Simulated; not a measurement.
Exchange energies: the exact (Fock) value of the Kohn-Sham orbitals and density-functional approximations, in hartree. Species: Ti4+ [Ar]; Lu2+ [Xe] 4f14 6s1. Calculated with a radial shooting solver on a logarithmic mesh with Libxc functionals: non-relativistic Kohn-Sham, r2SCAN, spin-polarised, spherical densities, point nucleus; meta-GGA in the generalised Kohn-Sham scheme. Every spin shell is full or empty, so the densities are truly spherical. Functionals are evaluated on that one density, not self-consistently.

| functional | Ti4+ | Lu2+ |
|---|---|---|
| exact | -39.6930 | -282.216 |
| LDA | -36.790 | -271.40 |
| PBE | -39.462 | -281.82 |
| PBEsol | -38.392 | -277.45 |
| PW91 | -39.631 | -282.95 |
| PW86 | -39.812 | -281.88 |
| TPSS | -39.735 | -281.68 |
| revTPSS | -39.450 | -280.21 |
| r2SCAN | -39.692 | -282.22 |
| MS2 | -39.674 | -280.92 |
| TASK | -38.555 | -277.13 |
| MVS | -39.626 | -282.83 |

Run times: of two timed runs behind this, the shorter took 0.13 s of wall time and the longer 0.31 s, on one thread (processor not recorded).
